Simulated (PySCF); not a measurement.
Consider `C=COCC(=O)O` (C4H6O3). Atom numbers as in the mapped SMILES `[CH2:1]=[CH:2][O:3][CH2:4][C:5](=[O:6])[OH:7]`.

Energies: M06-2X/def2-TZVP (PySCF, density fitting, integration grid level 3) on GFN2-xTB structures. Thermal corrections: GFN2-xTB frequencies, unscaled, ideal gas at 298.15 K and 1 bar, quasi-RRHO entropy.

Task: Rank these bonds by dissociation enthalpy, weakest first.
A. C4–C5
B. O3–C4
C. C1–H
D. C2–O3

Result: B (250 kJ/mol), A (385 kJ/mol), D (449 kJ/mol), C (473 kJ/mol).

Not ranked, since the method can't order them against a listed neighbour: C2–H (463 kJ/mol).

Task: For C2–O3, what are ΔE (electronic) and ΔG(298 K) of the homolysis?

Result: ΔE = 474 and ΔG = 392 kJ/mol, beside ΔH = 449 kJ/mol. The radicals are `[CH]=C` and `[O]CC(=O)O`.

Note: the order of C2–O3 and C2–H, of C2–H and C1–H is undecided: the gaps lie inside the method's error (some 20 kJ/mol, one structure a species); radicals beside a multiple bond are drawn in one resonance form, and their spin spreads.

A run of the PySCF calculation behind this (13 atoms in its input) took 5.1 min of wall time on one thread of Arm Neoverse V2, with a peak memory of 0.56 GiB. The host was shared, so the time is rough.
